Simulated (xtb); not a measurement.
C₆H₆O, SMILES C#CCC1=CCO1. All values are semi-empirical tight-binding results from xtb (GFN2-xTB unless named), good for trends rather than for accurate numbers. Geometry optimised at GFN2-xTB. The structure was generated by enumeration, and PubChem lists no compound with its InChIKey, so it may never have been made. The values are those of a single conformer.

The geometry has at least one imaginary mode, so it is a saddle point at that level.

| Item | Value |
|---|---|
| orbital gap | 4.77 eV |
| dipole moment | 1.10 D |
| static polarisability (D4 model) | 67.5 bohr³ |
| solvation energy, GFN2-xTB/ALPB(water) | -2.2 kcal/mol |
| solvation energy, GFN2-xTB/ALPB(ether) | -7.1 kcal/mol |

Computed IR lines (harmonic; lines under 4 % of the strongest left out, lines within 3 cm⁻¹ merged):
ν (cm⁻¹): 254 (w), 302 (w), 390 (w), 555 (m), 640 (s), 692 (w), 763 (w), 900 (w), 957 (m), 1004 (m), 1060 (m), 1070 (w), 1100 (m), 1209 (m), 1240 (m), 1300 (vs), 1409 (w), 1434 (w), 1700 (m), 2296 (m), 2941 (m), 2974 (w), 2983 (m), 2995 (m), 3204 (m), 3398 (w) (against the strongest line: vs over 80 %, s over 45 %, m over 15 %, w over 4 %, vw less). 1 imaginary mode(s) remain.
